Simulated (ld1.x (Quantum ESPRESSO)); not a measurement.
## Transferability test, RRKJ potential for Cr

- Element: Cr
- Generator: ld1.x (Quantum ESPRESSO) 7.5
- Type: norm-conserving RRKJ (Kleinman–Bylander form)
- Functional: PBE
- Relativity: scalar-relativistic
- Frozen core: [Ne]
- Valence charge: 14
- Reference configuration: 3s2 3p6 3d5 4s0.75 4p0.25
- Partial waves: 3s (bound): rc 1.15 bohr; 3p (bound): rc 1.40 bohr; 3d (bound): rc 1.15 bohr
- Local potential: all-electron potential smoothed inside 1.10 bohr (lloc = -1)
- Core correction: Bessel-smoothed model core, default radius (core density twice the valence density)
- rho0: 0.02

Occupied shells without a wave of their own: 4p, 4s. They enter only through the test configuration that unscreens the potential, and ld1.x also counts them in the model core charge.

Energies are relative to the spin-unpolarised reference configuration 3s2 3p6 3d5 4s0.75 4p0.25; without spin polarisation the order of configurations can differ from experiment.

ld1.x takes every shell without a wave as core, so the model core holds the 4p, 4s electrons as well and exchange and correlation see them twice. This cancels in the reference configuration, but the file is broken for other ones, and its errors say nothing about a proper core correction.

| valence configuration | charge | ΔE all-electron (eV) | error AE − PS (meV) |
| --- | --- | --- | --- |
| 3s2 3p6 3d5 4s1 4p0 | 0 | -0.760 | +2.2 |
| 3s2 3p6 3d5 4s0 4p0 | +1 | 6.141 | -133 |
| 3s2 3p6 3d4 4s0 4p0 | +2 | 22.194 | -294 |
| 3s2 3p6 3d5 4s0 4p1 | 0 | 2.361 | -24 |
| 3s1 3p6 3d5 4s1 4p0 | +1 | 79.490 | -55 |
| 3s2 3p6 3d6 4s0 4p0 | 0 | 0.972 | -17 |
| 3s2 3p6 3d5 4s0.5 4p0 | +0.5 | 1.947 | -35 |

Levels in the configuration 3s2 3p6 3d5 4s0 4p1:

| level | all-electron (eV) | pseudo (eV) |
| --- | --- | --- |
| 3s | -75.387 | -75.370 |
| 3p | -46.856 | -46.838 |
| 3d | -4.271 | -4.258 |
| 4p | -1.727 | -1.696 |

Time and hardware: the run behind this took 1.7 s on one thread (processor not recorded).
